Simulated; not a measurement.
Po XXV, 60 electrons, occupied as [Xe] 4f4 6s2 (not the ground configuration). All-electron calculation, Dirac Kohn-Sham, PBE, spin-unpolarised, spherical densities, finite nucleus; open shells fill j = l - 1/2 first; Fermi nuclear charge, rms radius 5.5628 fm. Program: a radial shooting solver on a logarithmic mesh with Libxc functionals.

X-ray form factor f0, the Fourier transform of the density (f0(0) = 60):

sin(theta)/lambda (1/angstrom)  f0 (electrons)
0.05                                    59.787
0.1                                     59.160
0.15                                    58.154
0.2                                     56.821
0.25                                    55.226
0.3                                     53.440
0.4                                     49.557
0.5                                     45.614
0.6                                     41.874
0.8                                     35.341
1                                       30.051
1.25                                    24.940
1.5                                     21.137
2                                       16.152

Timing: the calculation behind this took 0.13 s of wall time on one thread (processor not recorded).
